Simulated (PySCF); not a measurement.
Static polarisabilities and like-pair C6 coefficients by linear response at B3LYP/def2-SVPD (PySCF, frozen core in the response, non-relativistic, gas phase), PBE0-D3(BJ)/def2-SVP geometries, one conformer each; atomic units unless stated.

| label | species | α | C6 |
| --- | --- | --- | --- |
| P | `O1[C@H](CC=C)COB1` | 79.2 | 2660 |
| Q | `C=C=CB(OC)OC` | 88.4 | 2993 |
| R | `C=C(C)C(=C)B(O)O` | 86.0 | 2850 |
| S | `C[C@@H]1C/C1=C\B(O)O` | 84.0 | 2822 |
| T | `C1COB(C2CC2)O1` | 75.5 | 2529 |
| U | `C=CC/C=C/B(O)O` | 87.0 | 2917 |

Problem. Estimate the unlike-pair coefficients by the rule C6(AB) = 2·C6(AA)·C6(BB) / [C6(AA)·αB/αA + C6(BB)·αA/αB], and compare with the geometric mean, for PQ, PS, QR, QT, QU, RS, RT and RU.

Solution. 
```csv
pair,combination rule,geometric mean,ratio
PQ,2818,2822,0.999
PS,2738,2739,1.000
QR,2921,2921,1.000
QT,2744,2751,0.997
QU,2955,2955,1.000
RS,2835,2836,1.000
RT,2678,2685,0.997
RU,2884,2884,1.000
```

The rule is exact for one-pole polarisabilities and never exceeds the geometric mean; the two meet where both partners have the same effective excitation energy. These unlike-pair values are estimates, not computed integrals.

Timing: 6 timed runs behind this (TDDFT B3LYP/def2-SVPD; inputs of 17 atoms) needed 2.9 to 9 min of wall time each (median 6.3 min), on one thread of Arm Neoverse N1 or Arm Neoverse V2. The hosts were shared, so the times are rough.
